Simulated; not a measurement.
Initial-state core-level shifts of the seaborgium ion Sg+ when its valence configuration changes from [Rn] 5f14 6d3 7s2. Method: Dirac Kohn-Sham, PBE, spin-unpolarised, spherical densities, finite nucleus; open shells fill j = l - 1/2 first; Fermi nuclear charge, rms radius 5.97 fm (estimated from 0.836 A^(1/3) + 0.57 fm); computed with a radial shooting solver on a logarithmic mesh with Libxc functionals. Shifts are changes of the shell-averaged eigenvalues in eV (positive: less bound); the change of the density at the nucleus, which sets a Mossbauer isomer shift, is in e/bohr^3, on a base of 2.053e+07.

valence                    3p       4p       4f       5s  density at nucleus
5f14 6d2 7s2 7p1       -3.144   -3.136   -3.134   -3.130                +282
5f14 6d3 7p2           -2.243   -2.251   -2.250   -2.248               -1415
5f12 6d3 7s2 7p2      -22.162  -21.829  -21.957  -21.167               +1749
5f14 6d4 7s1           +1.843   +1.835   +1.834   +1.835                -888
5f14 6d3 7s1 7p1       -1.141   -1.144   -1.144   -1.143                -690
5f14 6d3.5 7s1 7p0.5   +0.370   +0.363   +0.363   +0.363                -793
5f14 6d1 7s2 7p2       -6.382   -6.362   -6.357   -6.345                +600
5f13 6d4 7s2           -7.567   -7.437   -7.499   -7.161                +533
5f13.5 6d4 7s1 7p0.5   -3.347   -3.294   -3.325   -3.166                -554

Time and hardware: 10 timed runs behind this took 0.28 to 0.3 s of wall time each (median 0.29 s), on one thread (processor not recorded).
